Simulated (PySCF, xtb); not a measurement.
Ga2(mu-AsH2)2(F)4 (As2F4Ga2H4), SMILES [F][Ga]([F])[AsH2].[F][Ga]([F])[AsH2] (of the two monomers; the molecule is their bridged dimer), neutral, multiplicity 1.

GFN2-xTB (xtb) at its own geometry gives an orbital gap of 4.41 eV and a dipole moment of 1.75 D.

Geometry optimised at PBE0-D3(BJ)/def2-SVP. The isomer is the one that the SMILES or the coordinates give; other isomers of the formula were not compared.

Question: What does r2SCAN/def2-SVP run with PySCF give? (An estimate is asked for; the answer gives what the named calculation found.)

Answer: gap 5.55 eV (levels -7.36 and -1.82 eV), dipole 0.88 D.
